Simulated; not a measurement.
SiEtMe3 (C5H14Si), relaxed as a singlet with RKS PBE-D4/def2-SVP, starting from the GFN2-xTB geometry. Force threshold 0.02 eV/Å.

Start:

```tsv
atom	x (Å)	y (Å)	z (Å)
Si1	-0.089	0.472	0.107
C2	1.065	-1.035	0.372
C3	0.626	-2.285	-0.384
H4	1.121	-1.270	1.436
H5	2.080	-0.778	0.064
H6	1.312	-3.111	-0.202
H7	-0.368	-2.594	-0.068
H8	0.599	-2.096	-1.454
C9	-1.869	0.030	0.637
H10	-2.303	-0.719	-0.020
H11	-2.516	0.902	0.608
H12	-1.896	-0.365	1.648
C13	-0.087	0.982	-1.733
H14	-0.721	1.847	-1.902
H15	-0.456	0.182	-2.367
H16	0.911	1.237	-2.074
C17	0.550	1.924	1.169
H18	1.562	2.202	0.894
H19	0.555	1.671	2.225
H20	-0.076	2.802	1.046
```

```tsv
step	energy (eV)	largest force component (eV/Å)	SCF passes
1	-13274.2219	0.883	18
2	-13274.3576	0.302	20
3	-13274.3692	0.064	20
4	-13274.3698	0.014	20
```

Force components are those of the run's own axes.

End:

```
atom    x (Å)    y (Å)    z (Å)
 Si1  -0.0896   0.4784   0.1128
  C2   1.0464  -1.0303   0.3642
  C3   0.6298  -2.2954  -0.4010
  H4   1.0932  -1.2392   1.4568
  H5   2.0787  -0.7279   0.0767
  H6   1.3248  -3.1431  -0.2235
  H7  -0.3836  -2.6383  -0.1036
  H8   0.6032  -2.1216  -1.4974
  C9  -1.8576   0.0392   0.6417
 H10  -2.2774  -0.7763   0.0167
 H11  -2.5316   0.9160   0.5456
 H12  -1.8875  -0.2954   1.6999
 C13  -0.0880   0.9806  -1.7164
 H14  -0.7375   1.8642  -1.8880
 H15  -0.4618   0.1595  -2.3628
 H16   0.9353   1.2419  -2.0582
 C17   0.5495   1.9185   1.1670
 H18   1.5867   2.1939   0.8831
 H19   0.5527   1.6556   2.2454
 H20  -0.0858   2.8200   1.0409
```

By distances, no bond broke or formed. The bond that changes most is C17–H20, from 1.09 to 1.11 Å (atoms count from 1).

No frequencies were taken in this run, so the end may be a saddle point.

Run time 7 s (2 threads of AMD EPYC 7R13 on a shared host and a share (18 GiB) of an NVIDIA H100 80GB HBM3), peak host memory 0.81 GiB.
